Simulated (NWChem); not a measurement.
|  | SMILES | formula | geometry optimised at |
|---|---|---|---|
| A | FC1=C(Cl)CC1 | C4H4ClF | PBE-D3(BJ)/def2-SVP |
| B | [OH][W](=[S])(=[S])[Cl] | WHS2OCl | PBE0/def2-SVP |
| C | [NH2][Ge][SiH3] | GeSiNH5, singlet | PBE0/def2-SVP |
| D | C=C(F)[Si@@H](O)F | C2H4F2OSi | B3LYP/6-31G* (spherical d) |

Question: Rank by dipole moment, lowest first, as NWChem gives it at TPSS/def2-SVP; def2 core potentials past Kr. Flexible species stand in one conformer each, which need not be the lowest.

Answer: D (1.49 D), A (2.02 D), C (2.28 D), B (2.89 D)
